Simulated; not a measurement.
The numbers below are computed, except where a source is named.
Species: Th+. Configuration: [Rn] 6d1 7s2 (the NIST ground configuration). Code: a radial shooting solver on a logarithmic mesh with Libxc functionals. Model: Dirac Kohn-Sham, PBE, spin-unpolarised, spherical densities, finite nucleus; open shells are shared between the two j in proportion to 2j + 1; Fermi nuclear charge, rms radius 5.7848 fm.

Normalised radial functions P(r) = r R(r) (large component), r in bohr:

```
   r/bohr * 5d5/2, o 7s1/2 (the largest magnitude, 1.19, reaches the edge; | marks zero, & curves that meet)
 0.002324                             *o
 0.002706                             *o
 0.003176                             *o
 0.003727                             *o
 0.004373                             *o
 0.005091                             *o
 0.005974                             *o
 0.007011                             *o
 0.008228                             *o
 0.009578                             *o
  0.01124                             *o
  0.01319                             &
  0.01548                             o*
  0.01802                             o*
  0.02115                            o|*
  0.02482                            o| *
  0.02912                            o| *
   0.0339                           o |  *
  0.03978                           o |   *
  0.04669                            o|     *
  0.05479                            o|      *
  0.06378                             o        *
  0.07485                             |o        *
  0.08784                             | o       *
   0.1031                             | o       *
     0.12                             | o     *
   0.1408                             | o  *
   0.1653                             &
   0.1939                       *   o |
   0.2258                  *       o  |
   0.2649               *          o  |
   0.3109               *           o |
   0.3648                   *         o
   0.4247                          *  | o
   0.4984                             |   o  *
   0.5849                             |    o          *
   0.6864                             |  o                    *
   0.7991                             o                          *
   0.9377                         o   |                         *
      1.1                      o      |                     *
    1.291                      o      |                *
    1.503                        o    |          *
    1.764                            o|      *
     2.07                             |  * o
     2.43                             |*       o
    2.828                             |*           o
    3.319                             *             o
    3.895                             *            o
    4.571                             *          o
    5.321                             *       o
    6.245                             *    o
    7.328                             * o
      8.6                             *o
    10.01                             &
    11.75                             &
```

5d5/2: eigenvalue -95.172 eV, 2 radial nodes at r = 0.163, 0.449 bohr, <r> = 0.942 bohr, 90 % of the charge inside 1.37 bohr. 7s1/2: eigenvalue -10.075 eV, 6 radial nodes at r = 0.0160, 0.0656, 0.168, 0.370, 0.792, 1.81 bohr, <r> = 3.72 bohr, 90 % of the charge inside 5.31 bohr.

Timing: the calculation behind this took 0.22 s (wall time) on one thread of Intel Xeon Platinum 8488C. The host was shared with other jobs, which can slow a run.
